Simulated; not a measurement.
Values are calculated unless marked as measured or tabulated.
Ac LXXX, 10 electrons, occupied as [Ne] (the NIST ground configuration). Level of theory: scalar-relativistic Kohn-Sham, exchange-only LDA, spin-polarised, spherical densities, point nucleus (a radial shooting solver on a logarithmic mesh with Libxc functionals).

Unscreened Slater integrals over Kohn-Sham orbitals (hartree). They are taken over the spin-up orbitals. Empty in this configuration: 3s.

integral     value
F0(2p,2p)   16.683
F2(2p,2p)   7.8576
F0(2p,2s)   15.795
G1(2p,2s)   9.1608
F0(2p,1s)   22.830
G1(2p,1s)   4.3327
F0(2p,3s)   8.1996
G1(2p,3s)  0.89111
F0(2s,2s)   15.264
F0(2s,1s)   21.820
G0(2s,1s)   2.3484
F0(2s,3s)   8.0912
G0(2s,3s)  0.72556
F0(1s,1s)   67.000
F0(1s,3s)   9.6436
G0(1s,3s)  0.55715
F0(3s,3s)   6.2926

Timing: the run behind this took 0.1 s of wall time on one thread (processor not recorded).
